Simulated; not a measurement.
Ra II, configuration [Rn] 7s1 (the NIST ground configuration).

Method: Dirac Kohn-Sham, PBE, spin-unpolarised, spherical densities, finite nucleus; Fermi nuclear charge, rms radius 5.7211 fm; computed with a radial shooting solver on a logarithmic mesh with Libxc functionals.

Energy parts (eV):
part                       energy
total                  -681332.90
kinetic                 815241.44
electron-nucleus      -1741226.07
Hartree                 256662.45
exchange-correlation    -12010.72

Orbitals (lengths in bohr, moments of r in powers of bohr):
| orbital | occ. | eigenvalue (eV) | <r> |
|---|---|---|---|
| 1s1/2 | 2 | -103905.8 | 0.01457 |
| 2s1/2 | 2 | -19082.12 | 0.06046 |
| 2p1/2 | 2 | -18387.26 | 0.04921 |
| 2p3/2 | 4 | -15312.31 | 0.05890 |
| 3s1/2 | 2 | -4736.775 | 0.1572 |
| 3p1/2 | 2 | -4418.218 | 0.1480 |
| 3p3/2 | 4 | -3718.297 | 0.1655 |
| 3d3/2 | 4 | -3200.412 | 0.1431 |
| 3d5/2 | 6 | -3055.245 | 0.1484 |
| 4s1/2 | 2 | -1166.036 | 0.3438 |
| 4p1/2 | 2 | -1023.951 | 0.3430 |
| 4p3/2 | 4 | -845.7799 | 0.3786 |
| 4d3/2 | 4 | -615.7334 | 0.3779 |
| 4d5/2 | 6 | -582.6305 | 0.3888 |
| 4f5/2 | 6 | -281.5402 | 0.3850 |
| 4f7/2 | 8 | -273.3100 | 0.3907 |
| 5s1/2 | 2 | -246.7402 | 0.7326 |
| 5p1/2 | 2 | -193.8359 | 0.7682 |
| 5p3/2 | 4 | -154.7714 | 0.8494 |
| 5d3/2 | 4 | -77.8069 | 0.9791 |
| 5d5/2 | 6 | -72.2589 | 1.010 |
| 6s1/2 | 2 | -40.3583 | 1.677 |
| 6p1/2 | 2 | -26.3565 | 1.910 |
| 6p3/2 | 4 | -20.6860 | 2.159 |
| 6d3/2 | 0 | -6.3077 | 3.497 |
| 6d5/2 | 0 | -5.9737 | 3.647 |
| 7s1/2 | 1 | -7.6917 | 4.309 |
| 7p1/2 | 0 | -5.1358 | 5.297 |
| 7p3/2 | 0 | -4.4952 | 5.852 |

The highest occupied level is 7s1/2 at -7.692 eV. The electron density at the nucleus is 4.434e+06 e/bohr^3.

Time and hardware: the calculation behind this took 0.26 s (wall time) on one thread (processor not recorded).
